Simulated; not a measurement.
Values are calculated unless marked as measured or tabulated.
Species: the promethium ion Pm+. Configuration: [Kr] 4d10 4f5 5s2 5p5.75 6s1 5f0.25 (fractional occupations, a model configuration).

Level of theory: scalar-relativistic Kohn-Sham, exchange-only B88, spin-polarised, spherical densities, finite nucleus; open shells are filled with parallel spins first (spin-orbit coupling, left out, can overturn this in heavy ions); Fermi nuclear charge, rms radius 4.962 fm (a radial shooting solver on a logarithmic mesh with Libxc functionals).

Energy parts (eV):
total: -272586.08
kinetic: 290796.12
electron-nucleus: -662455.67
Hartree: 105229.81
exchange: -6156.35

Orbitals (lengths in bohr, moments of r in powers of bohr; r(90%) holds 90 % of the orbital's charge):
orbital  occ.  eigenvalue (eV)  r(90%)   <1/r>
1s up       1        -45030.01  0.0419   67.42
1s down     1        -45029.99  0.0419   67.42
2s up       1        -7326.823   0.153   15.59
2s down     1        -7326.794   0.153   15.59
2p up       3        -6544.621   0.142   14.67
2p down     3        -6544.594   0.142   14.67
3s up       1        -1602.991   0.382   5.692
3s down     1        -1601.472   0.382   5.696
3p up       3        -1357.342   0.388   5.373
3p down     3        -1355.830   0.387   5.377
3d up       5        -1020.247   0.369   5.099
3d down     5        -1019.076   0.368   5.103
4s up       1        -325.3971   0.852   2.386
4s down     1        -321.3038   0.852   2.387
4p up       3        -244.8183   0.914   2.197
4p down     3        -240.6990   0.913   2.198
4d up       5        -131.0016    1.04   1.923
4d down     5        -126.8470    1.04   1.923
4f up       5         -10.3839    1.80   1.319
4f down     0          -6.6281    1.96   1.280
5s up       1         -49.9530    2.06  0.9255
5s down     1         -47.0233    2.09  0.9112
5p up       3         -30.4608    2.46  0.7806
5p down  2.75         -28.0559    2.49  0.7654
5d up       0          -8.5265    4.33  0.4710
5d down     0          -6.7349    4.37  0.4655
5f up    0.25          -1.7431    15.5  0.1132
6s up       1          -9.3861    5.53  0.3270
6p up       0          -6.1101    7.00  0.2596

The highest occupied level is 5f up at -1.743 eV. The configuration is held as typed, so some empty levels lie below it. The electron density at the nucleus is 5.14e+05 e/bohr^3 (large components only).

Run on one thread of a shared host, so times are rough (Arm Neoverse V2): 0.3 s of CPU time, 0.3 s wall, 17 iterations on 2360 mesh points.
